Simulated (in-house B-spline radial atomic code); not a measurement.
Configurations of Md⁸⁺, with energies counted from [Rn] (5f5/2)6 (5f7/2)1. Level of theory: Dirac-Hartree-Fock, average of each configuration as written, Fermi nucleus of rms radius 5.89206 fm; calculated with a radial B-spline atomic code at the basis-set limit. Energies include first-order Breit, QED and recoil terms.

Occupations are held fixed; configurations that lie above the ionisation limit could autoionise.

```csv
configuration,E - E(ref) (eV),highest orbital,its <r> (bohr)
[Rn] (5f5/2)3 (5f7/2)4,11.385,6p3/2,1.389
[Rn] (5f5/2)3 (5f7/2)3 (9p3/2)1,120.07,9p3/2,6.012
[Rn] (5f5/2)3 (5f7/2)3 (8g7/2)1,131.54,8g7/2,8.434
[Xe] 4f14 5d10 (5f5/2)1 (5f7/2)6 6s2 (6p1/2)1 (6p3/2)4 (9d5/2)1,149.05,9d5/2,6.875
[Xe] 4f14 5d10 (5f5/2)6 (5f7/2)1 6s2 (6p1/2)1 (6p3/2)4 (10g7/2)1,149.25,10g7/2,14.12
```

Question: Order these further configurations by energy, lowest first.
A. [Rn] (5f5/2)2 (5f7/2)5
B. [Rn] (5f5/2)1 (5f7/2)5 7s1
C. [Xe] 4f14 (5d3/2)3 (5d5/2)6 (5f5/2)6 (5f7/2)1 6s2 6p6 (7d5/2)1
D. [Rn] (5f5/2)1 (5f7/2)6
E. [Xe] 4f14 5d10 (5f5/2)4 (5f7/2)3 6s2 (6p1/2)2 (6p3/2)3 10s1

Answer: A (13.633 eV), D (15.107 eV), B (68.266 eV), E (119.82 eV), C (251.99 eV).

Timing: 11 timed runs behind this took 1.3 to 2 s of wall time each (median 1.7 s), on one thread (processor not recorded).
